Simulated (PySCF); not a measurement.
Compound: [Ti(CH3)Cl3], CH₃Cl₃Ti (singlet state).
Atom-mapped SMILES: `[CH3:1][Ti:2]([Cl:3])([Cl:4])[Cl:5]` (hydrogens: H6, H7, H8 on C1)

Structure used (PBE0-D3(BJ)/def2-SVP), in Å, numbered top down from 1:
```xyz
8
CH3Cl3Ti angstrom
C      0.9965    0.1829    0.0399
Ti    -1.0089    0.1884    0.1919
Cl    -1.4240   -0.2912    2.2677
Cl    -1.6669   -1.3109   -1.2250
Cl    -1.5963    2.1913   -0.3851
H      1.2653    0.3842   -1.0096
H      1.3890    0.9718    0.7020
H      1.3620   -0.8083    0.3541
```

The calculation used core-valence-separated Tamm–Dancoff BHandHLYP/aug-pcX-1 (pcseg-1 on H, def2-SVPD on Ti, def2-SVPD on Cl) in PySCF, non-relativistic, gas phase, PBE0-D3(BJ)/def2-SVP geometry.

Computed carbon K-edge spectrum, Gaussian lines of 0.5 eV full width, highest printed point 100; it ends one width below the last computed root. The energies are unshifted.

| photon energy (eV) | absorption |
| --- | --- |
| 281.9 | 1 |
| 282.0 | 5 |
| 282.1 | 14 |
| 282.2 | 31 |
| 282.3 | 58 |
| 282.4 | 85 |
| 282.5 | 100 |
| 282.6 | 95 |
| 282.7 | 73 |
| 282.8 | 45 |
| 282.9 | 23 |
| 283.0 | 10 |
| 283.1 | 4 |
| 283.2 | 3 |
| 283.3 | 3 |
| 283.4 | 4 |
| 283.5 | 5 |
| 283.6 | 5 |
| 283.7 | 4 |
| 283.8 | 3 |
| 283.9 | 1 |
| 284.0 | 1 |
| 284.1 | 0 |
| 284.2 | 0 |
| 284.3 | 0 |
| 284.4 | 0 |
| 284.5 | 0 |
| 284.6 | 0 |
| 284.7 | 0 |
| 284.8 | 0 |
| 284.9 | 0 |
| 285.0 | 0 |
| 285.1 | 1 |
| 285.2 | 2 |
| 285.3 | 4 |
| 285.4 | 7 |
| 285.5 | 10 |
| 285.6 | 10 |
| 285.7 | 9 |
| 285.8 | 7 |
| 285.9 | 5 |
| 286.0 | 7 |

Q: Assign the maxima to core holes.

A: 3 maxima:
- 282.5 eV: C1 (methyl carbon), 282.52 eV, f = 0.032, 99 % of the height at the exact maximum
- 283.5 eV: C1 (methyl carbon), 283.55 eV, f = 0.002, sum of 2, 100 % of the height at the exact maximum
- 285.6 eV: C1 (methyl carbon), 285.59 eV, f = 0.003, 100 % of the height at the exact maximum

Roots within 0.03 eV on the same or equivalent atoms count as one line; shares under 12 % aren't listed.

Vibrational structure and lifetime widths aren't in the curve. The ionisation threshold wasn't computed; near and above it a finite basis only mimics Rydberg series and continuum.

Timing: the PySCF run behind this (8 atoms in its input) needed 25 s of wall time on one thread (processor not recorded).
